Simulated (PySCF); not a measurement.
A GIAO shielding run with PySCF (density fitting, scalar relativity only through the core potential, gas phase) on SMILES [O+]#[C-]->[Mo]1(<-[C-]#[O+])(<-[C-]#[O+])(<-[C-]#[O+])(<-[C-]#[O+])<-[CH2]=[CH2]->1, C₇H₄MoO₅:

```
$ OMP_NUM_THREADS=1 python probes_run.py task.json out

{"job": {"kind": "nmr", "xc": "PBE0", "basis": {"default": "pcSseg-1", "Mo": "def2-TZVP"}}, "charge": 0, "multiplicity": 1}
Mo     0.002143     0.001354    -0.519290
C     -0.002078    -0.693414     1.800068
C     -0.013825     0.686595     1.803073
H     -0.925226    -1.257626     1.956486
H      0.928808    -1.240816     1.967661
H      0.908286     1.248252     1.972717
H     -0.945635     1.235374     1.961711
C     -0.009912     0.005308    -2.517264
O     -0.022609     0.006601    -3.663476
C      2.044832     0.003971    -0.493100
O      3.188924     0.004774    -0.490751
C     -2.040590    -0.003519    -0.493493
O     -3.184557    -0.006426    -0.490894
C      0.004365     2.044734    -0.632814
O      0.007735     3.183853    -0.726312
C      0.011373    -2.040390    -0.638532
O      0.019424    -3.179215    -0.735529
```

Hardware: 1 thread of an AMD EPYC, shared host. The job also computes population analyses, field gradients.

**Question.** How large is the calculation?

**Answer.** 100 electrons, 264 basis functions and 1413 auxiliary functions.

**Question.** How long does it take, and how much memory does it need?

**Answer.** 3.6 min of wall time, with 14 SCF cycles and 5 response iterations; peak memory 1.5 GiB. Times on a shared host scatter by some tens of per cent.

**Question.** And these other runs on the same molecule and hardware: GIAO shielding at wB97X-D/pcSseg-1 (def2-TZVP on Mo)?

**Answer.** wB97X-D/pcSseg-1 (def2-TZVP on Mo): 264 functions, 3.6 min.
